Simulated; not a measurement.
`[BH2][SnH]([CH3])[SiH3]` + ethanol → `CCO[SiH3]` + `[BH2][SnH2][CH3]`  (cleavage of the Si–Sn bond)

Isolated molecules relaxed with PBE0-D4/def2-TZVP; ΔE leaves out vibrations. CCSD(T)/CBS is the MP2 limit (def2-TZVPP, def2-QZVPP) plus CCSD(T) − MP2 in def2-TZVPP, frozen cores. DFT in def2-TZVPP. B3LYP here is the variant with VWN-RPA as its local correlation; programs differ in this. Elements past krypton have def2 core potentials. For Sn outer-core shells are correlated without core-valence functions, which leaves a few kJ/mol of doubt a bond. Each species was taken in one conformer, which may not be the lowest.

Q: Is it downhill or uphill in electronic energy at CCSD(T)/CBS, and by how much? (Best estimate.)

A: the program gave: Downhill: ΔE = -0.55 eV.

Q: What do these levels give: PBE-D4, r2SCAN-D4, ωB97X-V, B2PLYP, PBE, PBE0, B3LYP, SCS-MP2/def2-TZVPP, CCSD/def2-TZVPP, SCS-MP2/def2-QZVPP, MP2/CBS(def2), CCSD/CBS(def2)? (Estimate.)

A: Computed: PBE-D4 -0.36, r2SCAN-D4 -0.53, ωB97X-V -0.61, B2PLYP -0.63, PBE -0.37, PBE0 -0.44, B3LYP -0.60, SCS-MP2/def2-TZVPP -0.68, CCSD/def2-TZVPP -0.63, SCS-MP2/def2-QZVPP -0.66, MP2/CBS(def2) -0.56, CCSD/CBS(def2) -0.59 eV.

Largest T1 diagnostic among the species: 0.013.

From PBE to PBE0 (25 % exact exchange), in def2-TZVPP and without D4, ΔE moves by −0.07 eV. In def2-TZVPP, CCSD(T) changes the Hartree–Fock value by +0.25 eV (the triples alone add +0.03 eV) and MP2 changes it by +0.24 eV.

Wall times of runs on species here (9 to 13 atoms): PBE-D4/def2-TZVPP single point (4 runs), 2.1 to 3.2 s each; r2SCAN-D4/def2-TZVPP single point (4 runs), 3.2 to 5.5 s each; MP2/def2-QZVPP single point (4 runs), 15 to 24 s each; PBE0-D4/def2-TZVP vibrational analysis (3 runs), 63 s to 2.4 min each. They ran on 2 to 4 threads of Arm Neoverse V1 or Intel Xeon Platinum 8559C (where recorded). Some hosts were shared, and the program was a development build.
